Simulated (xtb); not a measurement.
xtb input (GFN1-xTB):

```bash
xtb mol.xyz --gfn 1 --sp --chrg 0 --uhf 1
```
mol.xyz:
```
9

O      1.82377042     0.45158000    -0.55971223
C      0.56647575     0.23712889    -0.16649725
C     -0.59099930     0.88362325    -0.46917311
C     -1.64150071     0.11178219     0.13639182
C     -1.03474199    -0.99240502     0.64506166
O      0.31992705    -0.89368484     0.56137238
H      2.43197705    -0.01369368     0.03016258
H     -0.68395710     1.77230600    -1.06874225
H     -2.69300218     0.33745049     0.15059984
```

Output:

```
           -------------------------------------------------
          |                Calculation Setup                |
           -------------------------------------------------

           -------------------------------------------------
          |                 G F N 1 - x T B                 |
           -------------------------------------------------

        Reference                      10.1021/acs.jctc.7b00118
      * Hamiltonian:
        H0-scaling (s, p, d)           1.850000    2.250000    2.000000
        zeta-weighting                 0.000000
      * Dispersion:
        s8                             2.400000
        a1                             0.630000
        a2                             5.000000
        s9                             0.000000
      * Repulsion:
        kExp                           1.500000
        rExp                           1.000000
      * Coulomb:
        alpha                          2.000000
        third order                    atomic
        anisotropic                    false
      * Halogen bond correction:
        rad-scale                      1.300000
        damping                        0.440000

          ...................................................
          :                      SETUP                      :
          :.................................................:
          :  # basis functions                  30          :
          :  # atomic orbitals                  30          :
          :  # shells                           18          :
          :  # electrons                        31          :
          :  # halogen bonds                     0          :
          :  max. iterations                   250          :
          :  Hamiltonian                  GFN1-xTB          :
          :  restarted?                      false          :
          :  GBSA solvation                  false          :
          :  PC potential                    false          :
          :  electronic temp.          300.0000000     K    :
          :  accuracy                    1.0000000          :
          :  -> integral cutoff          0.2500000E+02      :
          :  -> integral neglect         0.1000000E-07      :
          :  -> SCF convergence          0.1000000E-05 Eh   :
          :  -> wf. convergence          0.2000000E-04 e    :
          :  Broyden damping             0.4000000          :
          :  net charge                          0          :
          :  unpaired electrons                  1          :
          ...................................................

 iter      E             dE          RMSdq      gap      omega  full diag
   1    -19.4689396 -0.194689E+02  0.927E+00    4.37       0.0  T
   2    -19.5258551 -0.569155E-01  0.553E+00    3.96       1.0  T
   3    -19.4573374  0.685177E-01  0.252E+00    4.44       1.0  T
   4    -19.5149566 -0.576192E-01  0.139E+00    3.74       1.0  T
   5    -19.5360432 -0.210866E-01  0.369E-01    4.12       1.0  T
   6    -19.5382018 -0.215859E-02  0.694E-02    4.23       1.0  T
   7    -19.5381758  0.259697E-04  0.494E-02    4.24       1.0  T
   8    -19.5382023 -0.264878E-04  0.300E-02    4.23       1.1  T
   9    -19.5382136 -0.113296E-04  0.118E-02    4.23       2.8  T
  10    -19.5382150 -0.140837E-05  0.649E-03    4.23       5.1  T
  11    -19.5382157 -0.672943E-06  0.650E-04    4.23      51.3  T
  12    -19.5382157 -0.703557E-08  0.195E-05    4.23    1707.5  T
  13    -19.5382157  0.149925E-11  0.150E-05    4.23    2218.7  T

   *** convergence criteria satisfied after 13 iterations ***

         #    Occupation            Energy/Eh            Energy/eV
      -------------------------------------------------------------
         1        2.0000           -0.8315429             -22.6274
       ...           ...                  ...                  ...
        10        2.0000           -0.5646337             -15.3645
        11        2.0000           -0.5326677             -14.4946
        12        2.0000           -0.5251157             -14.2891
        13        2.0000           -0.5168302             -14.0637
        14        2.0000           -0.4577315             -12.4555
        15        1.9999           -0.4054880             -11.0339
        16        1.0001           -0.3886134             -10.5747 (HOMO)
        17                         -0.2330255              -6.3409 (LUMO)
        18                         -0.1936430              -5.2693
        19                         -0.1339413              -3.6447
        20                         -0.0958295              -2.6077
        21                         -0.0884282              -2.4063
       ...                                ...                  ...
        30                          0.6920422              18.8314
      -------------------------------------------------------------
                  HL-Gap            0.1555879 Eh            4.2338 eV
             Fermi-level           -0.3539351 Eh           -9.6311 eV

 SCC (total)                   0 d,  0 h,  0 min,  0.009 sec
 SCC setup                      ...        0 min,  0.000 sec (  0.641%)
 Dispersion                     ...        0 min,  0.000 sec (  0.300%)
 classical contributions        ...        0 min,  0.000 sec (  0.102%)
 integral evaluation            ...        0 min,  0.001 sec ( 13.150%)
 iterations                     ...        0 min,  0.001 sec ( 16.022%)
 molecular gradient             ...        0 min,  0.006 sec ( 68.576%)
 printout                       ...        0 min,  0.000 sec (  1.142%)

         :::::::::::::::::::::::::::::::::::::::::::::::::::::
         ::                     SUMMARY                     ::
         :::::::::::::::::::::::::::::::::::::::::::::::::::::
         :: total energy             -19.346868794240 Eh    ::
         :: gradient norm              0.025395909943 Eh/a0 ::
         :: HOMO-LUMO gap              4.233762733563 eV    ::
         ::.................................................::
         :: SCC energy               -19.538215720964 Eh    ::
         :: -> electrostatic           0.060556071604 Eh    ::
         :: repulsion energy           0.194145617231 Eh    ::
         :: dispersion energy         -0.002798690507 Eh    ::
         :: halogen bond corr.         0.000000000000 Eh    ::
         :: add. restraining           0.000000000000 Eh    ::
         :: total charge              -0.000000000000 e     ::
         :::::::::::::::::::::::::::::::::::::::::::::::::::::

           -------------------------------------------------
          |                Property Printout                |
           -------------------------------------------------

    * Orbital Energies and Occupations

         #    Occupation            Energy/Eh            Energy/eV
      -------------------------------------------------------------
         1        2.0000           -0.8315429             -22.6274
       ...           ...                  ...                  ...
         4        2.0000           -0.6911885             -18.8082
         5        2.0000           -0.6735516             -18.3283
         6        2.0000           -0.6304115             -17.1544
         7        2.0000           -0.6189960             -16.8437
         8        2.0000           -0.6120008             -16.6534
         9        2.0000           -0.5893989             -16.0384
        10        2.0000           -0.5646337             -15.3645
        11        2.0000           -0.5326677             -14.4946
        12        2.0000           -0.5251157             -14.2891
        13        2.0000           -0.5168302             -14.0637
        14        2.0000           -0.4577315             -12.4555
Note: The following floating-point exceptions are signalling: IEEE_DENORMAL
normal termination of xtb
        15        1.9999           -0.4054880             -11.0339
        16        1.0001           -0.3886134             -10.5747 (HOMO)
        17                         -0.2330255              -6.3409 (LUMO)
        18                         -0.1936430              -5.2693
        19                         -0.1339413              -3.6447
        20                         -0.0958295              -2.6077
        21                         -0.0884282              -2.4063
        22                          0.1177692               3.2047
        23                          0.1227883               3.3412
        24                          0.1827665               4.9733
        25                          0.2501662               6.8074
        26                          0.3146260               8.5614
        27                          0.3633240               9.8865
       ...                                ...                  ...
        30                          0.6920422              18.8314
      -------------------------------------------------------------
                  HL-Gap            0.1555879 Eh            4.2338 eV
             Fermi-level           -0.3539351 Eh           -9.6311 eV

  Mulliken/CM5 charges         n(s)   n(p)   n(d)
     1O    -0.50388 -0.69851   1.682  4.822  0.000
     2C     0.45315  0.49471   0.957  2.590  0.000
     3C    -0.11057 -0.15845   1.049  3.062  0.000
     4C    -0.07338 -0.12261   1.059  3.014  0.000
     5C     0.13777  0.15957   1.198  2.664  0.000
     6O    -0.37181 -0.43379   1.699  4.673  0.000
     7H     0.37808  0.55479   0.622  0.000  0.000
     8H     0.05382  0.11135   0.946  0.000  0.000
     9H     0.03680  0.09294   0.963  0.000  0.000

Wiberg/Mayer (AO) data.
largest (>0.10) Wiberg bond orders for each atom

 ---------------------------------------------------------------------------
     #   Z sym  total        # sym  WBO       # sym  WBO       # sym  WBO
 ---------------------------------------------------------------------------
     1   8 O    2.068 --     2 C    1.067     7 H    0.843
     2   6 C    3.824 --     3 C    1.524     1 O    1.067     6 O    1.030
                             5 C    0.176
     3   6 C    3.958 --     2 C    1.524     4 C    1.234     8 H    0.973
     4   6 C    3.971 --     5 C    1.670     3 C    1.234     9 H    0.979
     5   6 C    3.085 --     4 C    1.670     6 O    1.073     2 C    0.176
     6   8 O    2.281 --     5 C    1.073     2 C    1.030
     7   1 H    0.870 --     1 O    0.843
     8   1 H    0.996 --     3 C    0.973
     9   1 H    1.008 --     4 C    0.979
 ---------------------------------------------------------------------------

Topologies differ in total number of bonds
Writing topology from bond orders to xtbtopo.mol

 dipole moment from electron density (au)
     X       Y       Z
   0.3874   0.1777   0.3163  total (Debye):    1.349

           -------------------------------------------------
          | TOTAL ENERGY              -19.346868794240 Eh   |
          | GRADIENT NORM               0.025395909943 Eh/α |
          | HOMO-LUMO GAP               4.233762733563 eV   |
           -------------------------------------------------

------------------------------------------------------------------------
------------------------------------------------------------------------
 total:
 SCF:
```
